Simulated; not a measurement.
The numbers below are computed, except where a source is named.
Np+, 92 electrons, occupied as [Rn] 5f3.5 6d1.5 7s0.5 7p0.5 (fractional occupations, a model configuration).

Code: a radial shooting solver on a logarithmic mesh with Libxc functionals. Model: Dirac Kohn-Sham, BLYP, spin-unpolarised, spherical densities, finite nucleus; open shells are shared between the two j in proportion to 2j + 1; Fermi nuclear charge, rms radius 5.7436 fm.

Energy parts (hartree):
part                       energy
total                 -28860.9355
kinetic                35499.8717
electron-nucleus      -74587.3581
Hartree                10715.6248
exchange-correlation    -489.0738

Orbitals (lengths in bohr, moments of r in powers of bohr; r(max) is where P^2 peaks):
orbital      occ.  eigenvalue (hartree)       <r^4>      <r>      <r^2>    r(max)
1s1/2           2             -4364.118   1.853e-07  0.01344  0.0002542  0.007972
2s1/2           2             -818.7803  0.00002500  0.05562   0.003737   0.04778
2p1/2           2             -790.7364  0.00001422  0.04494   0.002565   0.03397
2p3/2           4             -642.2857  0.00002734  0.05530   0.003729   0.04303
3s1/2           2             -207.7003   0.0008884   0.1448    0.02417    0.1349
3p1/2           2             -194.7386   0.0007505   0.1359    0.02167    0.1247
3p3/2           4             -160.4397    0.001208   0.1545    0.02778    0.1427
3d3/2           4             -139.6496   0.0007625   0.1332    0.02081    0.1096
3d5/2           6             -132.7295   0.0008734   0.1387    0.02243    0.1144
4s1/2           2             -53.52867     0.01794   0.3146     0.1119    0.3000
4p1/2           2             -47.63012     0.01819   0.3126     0.1113    0.2957
4p3/2           4             -38.63813     0.02801   0.3494     0.1386    0.3305
4d3/2           4             -29.17663     0.02923   0.3456     0.1377    0.3181
4d5/2           6             -27.52783     0.03291   0.3566     0.1463    0.3280
4f5/2           6             -15.08685     0.03449   0.3448     0.1392    0.2783
4f7/2           8             -14.65312     0.03653   0.3502     0.1434    0.2826
5s1/2           2             -12.23347      0.3196   0.6535     0.4775    0.6218
5p1/2           2              -9.91648      0.3815   0.6786     0.5172    0.6388
5p3/2           4              -7.75486      0.5924   0.7576     0.6441    0.7107
5d3/2           4              -4.34240      0.9922   0.8453     0.8113    0.7659
5d5/2           6              -4.01991       1.131   0.8730     0.8654    0.7894
5f5/2         1.5              -0.47495       10.69    1.344      2.216     1.004
5f7/2           2              -0.43773       12.32    1.383      2.356     1.024
6s1/2           2              -2.12117       7.517    1.432      2.291     1.316
6p1/2           2              -1.43943       12.09    1.595      2.859     1.432
6p3/2           4              -1.07696       21.20    1.829      3.765     1.624
6d3/2         0.6              -0.33918       131.5    2.743      8.734     2.200
6d5/2         0.9              -0.31433       160.3    2.881      9.640     2.304
7s1/2         0.5              -0.37128       319.4    3.630      14.74     3.216
7p1/2    0.166667              -0.24360       729.2    4.433      22.07     3.878
7p3/2    0.333333              -0.20499        1190    5.031      28.36     4.445

The highest occupied level is 7p3/2 at -5.578 eV. Summed over all electrons, <r^2> = 85.68 bohr^2, which gives a Langevin (diamagnetic) susceptibility term of -67.9 x 10^-6 cm^3/mol.

Timing: the calculation behind this needed 0.31 s on one thread (processor not recorded).
